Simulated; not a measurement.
Reactions of C3H6BF (`C=C(F)BC`).

Isolated molecules relaxed with PBE0-D4/def2-TZVP; ΔE leaves out vibrations. CCSD(T)/CBS adds triple-zeta CCSD(T) − MP2 to the extrapolated MP2 energy (def2 sets, frozen cores). This one scheme is used for every species. DFT in def2-TZVPP. B3LYP here is the variant with VWN-RPA as its local correlation; programs differ in this. For Br, Se outer-core shells are correlated without core-valence functions, which leaves a few kJ/mol of doubt a bond. Scalar relativity is left out up to krypton. One conformer a species, not always the lowest. Close contacts that the SMILES don't draw, and that count in the energies: Br···B 2.47 Å in `CBCBr`; S···B 2.13 Å in `CB[SiH](O)S`.

| reaction | PBE-D4 (kcal/mol) | B3LYP-D4 (kcal/mol) | r2SCAN-D4 (kcal/mol) |
| --- | --- | --- | --- |
| `C=C(F)BC` + `BNC` → `BN(C)BC` + `C=CF` | -14.0 | -15.2 | -14.9 |
| `C=C(F)BC` + `CCC(O)O` → `C=C(F)BO` + `CCC(C)O` | -33.3 | -34.3 | -33.9 |
| `C=C(F)BC` + `CCB(F)Cl` → `C=C(F)BCl` + `CCB(C)F` | -1.0 | -1.0 | -0.8 |
| `C=C(F)BC` + H₂S → `C=C(F)S` + `BC` | 17.7 | 18.5 | 17.8 |
| `C=C(F)BC` + `BS[SiH3]` → `BS[SiH2]BC` + `C=CF` | 8.6 | 10.4 | 10.2 |
| `C=C(F)BC` + `ClC1=CB1` → `CBC1=CB1` + `C=C(F)Cl` | -5.1 | -4.1 | -5.5 |
| `C=C(F)BC` + HCl → `CBCl` + `C=CF` | -17.7 | -17.6 | -18.3 |
| `C=C(F)BC` + `[SiH3]CCBr` → `CBCBr` + `C=C(F)C[SiH3]` | -2.5 | -1.4 | -2.8 |
| `C=C(F)BC` + `CNC=[Se]` → `CBNC=[Se]` + `C=C(C)F` | -29.9 | -30.5 | -31.0 |
| `C=C(F)BC` + `O[SiH2][SiH](O)S` → `CB[SiH](O)S` + `C=C(F)[SiH2]O` | 8.4 | 13.1 | 9.9 |

(1) Give the CCSD(T)/CBS values in the same order. (Best estimate.)

Largest T1 diagnostic: 0.017, for `CBNC=[Se]`.

Answers

(1) The program gave: -16.6, -35.4, -0.8, 19.0, 10.2, -3.7, -17.8, -2.2, -31.6, 11.4 kcal/mol.

Wall times of runs on species here (2 to 15 atoms): PBE-D4/def2-TZVPP single point (29 runs), 0.2 to 5.5 s each; B3LYP-D4/def2-TZVPP single point (29 runs), 0.25 to 11 s each; PBE0-D4/def2-TZVP relaxation (29 runs), 0.6 s to 2 min each; CCSD(T)/def2-TZVPP single point (29 runs), 0.25 s to 5.5 min each. They ran on 2 to 4 threads of various AMD EPYC, Arm Neoverse and Intel Xeon processors (where recorded). Some hosts were shared, so the times are rough. The program was a development build.
